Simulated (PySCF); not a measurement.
A calculated (UHF, PySCF 2.14, aug-cc-pwCVTZ-DK3 with one added diffuse shell each of s, d, f type, scalar relativity by spin-free X2C-1e) atom or ion has these occupied shells.

```json
{"shell": "1s", "electrons": "2", "orbital energy (eV)": "-98915.8", "rms radius, mean of both spins (bohr)": "0.0169"}
{"shell": "2s", "electrons": "2", "orbital energy (eV)": "-18178.3", "rms radius, mean of both spins (bohr)": "0.0683"}
{"shell": "2p", "electrons": "6", "orbital energy (eV)": "-15512.5", "rms radius, mean of both spins (bohr)": "0.0635"}
{"shell": "3s", "electrons": "2", "orbital energy (eV)": "-4536.3", "rms radius, mean of both spins (bohr)": "0.174"}
{"shell": "3p", "electrons": "6", "orbital energy (eV)": "-3767.7", "rms radius, mean of both spins (bohr)": "0.178"}
{"shell": "3d", "electrons": "10", "orbital energy (eV)": "-2984.3", "rms radius, mean of both spins (bohr)": "0.163"}
{"shell": "4s", "electrons": "2", "orbital energy (eV)": "-1123.7", "rms radius, mean of both spins (bohr)": "0.378"}
{"shell": "4p", "electrons": "6", "orbital energy (eV)": "-866.66", "rms radius, mean of both spins (bohr)": "0.404"}
{"shell": "4d", "electrons": "10", "orbital energy (eV)": "-568.45", "rms radius, mean of both spins (bohr)": "0.427"}
{"shell": "4f", "electrons": "14", "orbital energy (eV)": "-246.55", "rms radius, mean of both spins (bohr)": "0.442"}
{"shell": "5s", "electrons": "2", "orbital energy (eV)": "-228.84", "rms radius, mean of both spins (bohr)": "0.821"}
{"shell": "5p", "electrons": "6", "orbital energy (eV)": "-150.75", "rms radius, mean of both spins (bohr)": "0.924"}
{"shell": "5d", "electrons": "10", "orbital energy (eV)": "-56.885", "rms radius, mean of both spins (bohr)": "1.15"}
{"shell": "6s", "electrons": "2", "orbital energy (eV)": "-29.111", "rms radius, mean of both spins (bohr)": "2.04"}
{"shell": "6p", "electrons": "6", "orbital energy (eV)": "-11.639", "rms radius, mean of both spins (bohr)": "2.64"}
```

(1) Name the element and its charge.

Results:

(1) Rn (radon, neutral), in [Rn], closed-shell 1S.
